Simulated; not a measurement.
Results of a calculation; reference values are marked as such.
Pb9+, configuration [Kr] 4d10 4f14 5s2 5p5.75 5d5.25 (fractional occupations, a model configuration).

Level of theory: scalar-relativistic Kohn-Sham, r2SCAN, spin-unpolarised, spherical densities, finite nucleus; meta-GGA in the generalised Kohn-Sham scheme; Fermi nuclear charge, rms radius 5.5012 fm (a radial shooting solver on a logarithmic mesh with Libxc functionals).

Energy parts (eV):
part                       energy
total                  -567493.99
kinetic                 641086.81
electron-nucleus      -1405923.23
Hartree                 207727.46
exchange-correlation    -10385.03

Orbitals (lengths in bohr, moments of r in powers of bohr; <r^-3> diverges for s and p1/2):
orbital  occ.  eigenvalue (eV)  <r^-3>      <r^2>
1s          2        -88331.05       -  0.0003575
2s          2        -15951.51       -   0.005421
2p          6        -13705.11   29570   0.004619
3s          2        -3952.517       -    0.03480
3p          6        -3305.560    6878    0.03608
3d         10        -2643.462   832.5    0.02993
4s          2        -1014.323       -     0.1663
4p          6        -801.2646    1689     0.1902
4d         10        -553.0835   181.4     0.2133
4f         14        -279.4211   36.97     0.2422
5s          2        -286.8323       -     0.7841
5p       5.75        -225.1320   341.8     0.9821
5d       5.25        -151.5935   29.66      1.397

The highest occupied level is 5d at -151.59 eV. The electron density at the nucleus is 2.954e+06 e/bohr^3 (large components only). The density falls to 0.001 e/bohr^3 at r = 2.45 bohr. Summed over all electrons, <r^2> = 22.17 bohr^2, which gives a Langevin (diamagnetic) susceptibility term of -17.6 x 10^-6 cm^3/mol.

Run on one thread of a shared host, so times are rough (Arm Neoverse N1): 0.16 s of CPU time, 0.16 s wall, 11 iterations on 2189 mesh points.
